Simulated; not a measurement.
Results of a calculation; reference values are marked as such.
Bk1.75+, 95.25 electrons, occupied as [Rn] 5f(up 4.5, down 4.5) 7s(up 0.25, down 0) (fractional occupations, a model configuration). Code: a radial shooting solver on a logarithmic mesh with Libxc functionals. Model: scalar-relativistic Kohn-Sham, PBEsol, spin-polarised, spherical densities, finite nucleus; Fermi nuclear charge, rms radius 5.82 fm (estimated from 0.836 A^(1/3) + 0.57 fm).

X-ray form factor f0, the Fourier transform of the density (f0(0) = 95.25):

| sin(theta)/lambda (1/angstrom) | f0 (electrons) |
|---|---|
| 0.05 | 94.202 |
| 0.1 | 91.319 |
| 0.15 | 87.205 |
| 0.2 | 82.491 |
| 0.25 | 77.672 |
| 0.3 | 73.060 |
| 0.4 | 64.967 |
| 0.5 | 58.381 |
| 0.6 | 52.931 |
| 0.8 | 44.306 |
| 1 | 37.804 |
| 1.25 | 31.564 |
| 1.5 | 26.546 |
| 2 | 19.188 |

Time and hardware: the calculation behind this took 0.49 s on one thread (processor not recorded).
